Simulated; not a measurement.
Reactions of `[NH2][Al]([F])[SiH3]`.

Computed with an electronic-structure code on PBE0-D4/def2-TZVP structures; ΔE is electronic, products minus reactants. CBS: MP2 limit from def2 TZ/QZ plus the TZ coupled-cluster correction, frozen cores. This one scheme is used for every species. Elements past krypton have def2 core potentials. For Ge, W outer-core shells are correlated without core-valence functions, which leaves a few kJ/mol of doubt a bond. Scalar relativity is left out up to krypton. Each species was taken in one conformer, which may not be the lowest.

Q: Order these by ΔE at CCSD(T)/CBS, lowest first. (An estimate is asked.)
A. `[NH2][Al]([F])[SiH3]` + `O[SiH2][SiH2][GeH3]` → `[NH2][Al]([SiH3])[SiH2]O` + `F[SiH2][GeH3]`
B. `[NH2][Al]([F])[SiH3]` + `[OH][W](=[S])(=[S])[Cl]` → `[F][Al]([SiH3])[Cl]` + `[NH2][W]([OH])(=[S])=[S]`
C. `[NH2][Al]([F])[SiH3]` + `NC[SiH2]N` → `N[SiH2][Al]([NH2])[F]` + `NC[SiH3]`
D. `[NH2][Al]([F])[SiH3]` + HCl → `[F][Al]([SiH3])[Cl]` + NH₃
E. `[NH2][Al]([F])[SiH3]` + `CC` → `C[CH2][Al]([F])[SiH3]` + NH₃
F. `[NH2][Al]([F])[SiH3]` + `CS[SiH2][SiH3]` → `C[S][Al]([NH2])[F]` + `[SiH3][SiH2][SiH3]`
G. `[NH2][Al]([F])[SiH3]` + `OC(F)(F)N[SiH3]` → `[NH2][Al]([F])[NH][SiH3]` + `OC(F)(F)[SiH3]`
H. `[NH2][Al]([F])[SiH3]` → `F[SiH2][NH][AlH2]`

A: G (-82.4 kJ/mol), D (-69.8 kJ/mol), F (-44.3 kJ/mol), B (-21.8 kJ/mol), H (-8.5 kJ/mol), C (+19.2 kJ/mol), A (+81.1 kJ/mol), E (+110.3 kJ/mol).

Largest T1 diagnostic: 0.022, for `[NH2][W]([OH])(=[S])=[S]`.

Wall times of runs on species here (2 to 13 atoms): PBE0-D4/def2-TZVP relaxation (21 runs), 0.65 s to 3.1 min each; PBE0-D4/def2-TZVP vibrational analysis (12 runs), 1.5 s to 4 min each. They ran on 2 to 4 threads of various AMD EPYC, Arm Neoverse and Intel Xeon processors (where recorded). Some hosts were shared, and the program was a development build.
